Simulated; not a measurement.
A relaxation, step by step

CH10F2O2Si2, closed shell, PBE0-D4/def2-TZVP. Settings:

```yaml
hamiltonian: {xc: pbe0, dispersion: d4}
relax: {f_tol: 0.005, max_steps: 200}
```

Start, a step off a saddle point along its unstable mode:

```
17
angstrom
Si -0.4893 0.5703 0.1016
Si 1.5744 -0.4464 -1.2489
F -1.9752 0.3067 -0.4342
F -0.0386 1.6040 -1.1200
C -0.3094 1.8033 1.4714
H -0.8191 -2.0136 0.0194
O -0.2909 -0.8253 1.0728
H 0.0889 -1.0560 -1.1004
O -0.8826 -2.2908 -0.8621
H 2.2559 -1.7366 -1.0368
H 2.2341 0.5118 -0.2814
H 1.7788 0.0795 -2.6148
H -0.8743 1.4864 2.3536
H -0.6546 2.7886 1.1609
H 0.7406 1.8867 1.7678
H -0.6321 -0.7286 1.9605
H -1.7067 -1.9403 -1.2093
```

```csv
step,energy less the last (meV),largest force component (eV/Å)
1,2386.7,3.091
9,169.4,0.170
17,151.6,0.216
25 (rejected trial),128.4,0.719
33,96.0,0.158
41,54.8,0.257
49,45.4,0.089
57,43.2,0.025
65 (rejected trial),41.5,0.182
73 (rejected trial),48.6,0.435
81,33.3,0.103
89,15.4,0.075
97,3.8,0.032
105,1.0,0.025
113,0.4,0.044
121,0.0,0.004
```

Step 57, positions (Å) and forces (eV/Å):

```csv
atom,x,y,z,Fx,Fy,Fz
Si1,-1.479,1.041,0.635,-0.002,0.002,-0.007
Si2,2.072,-0.795,-1.522,-0.011,-0.005,-0.014
F3,-2.883,1.678,1.015,0.010,-0.006,0.001
F4,-1.350,1.071,-0.940,-0.001,-0.004,0.014
C5,-0.128,1.997,1.422,-0.010,-0.004,-0.007
H6,-0.682,-1.940,-0.068,0.002,0.000,-0.002
O7,-1.517,-0.547,1.020,0.003,0.011,0.005
H8,0.982,-0.684,-2.521,0.010,0.005,0.001
O9,-0.204,-2.559,-0.636,-0.024,-0.001,-0.023
H10,2.611,-2.172,-1.450,0.000,0.002,0.002
H11,1.611,-0.334,-0.188,0.003,-0.001,0.002
H12,3.172,0.118,-1.948,-0.002,-0.001,0.006
H13,-0.228,1.987,2.509,0.002,0.002,-0.003
H14,-0.149,3.036,1.087,0.001,-0.006,0.002
H15,0.841,1.567,1.160,-0.001,0.003,0.001
H16,-1.920,-0.820,1.845,-0.003,0.001,-0.003
H17,-0.749,-2.644,-1.422,0.023,0.002,0.025
```

Last step (121):

```xyz
17
angstrom
Si -1.8678 0.8055 0.9769
Si 2.6855 -0.8338 -1.2255
F -2.7875 1.5770 2.0182
F -2.7643 0.6421 -0.3261
C -0.3257 1.7066 0.6011
H -0.6586 -1.5904 -0.0298
O -1.5555 -0.6786 1.5864
H 1.9324 0.2478 -1.9080
O -0.2895 -1.4918 -0.9155
H 2.4517 -2.1385 -1.8863
H 2.3181 -0.8894 0.2110
H 4.1368 -0.5091 -1.3172
H 0.2671 1.8526 1.5059
H -0.5482 2.6839 0.1682
H 0.2656 1.1320 -0.1149
H -2.2115 -1.0853 2.1556
H -1.0487 -1.4307 -1.4999
```

The run took 6.3 min on 4 CPU threads of an AMD EPYC 7R13 and a share of one NVIDIA H100 (shared host), with 1 GiB of host memory at its peak.
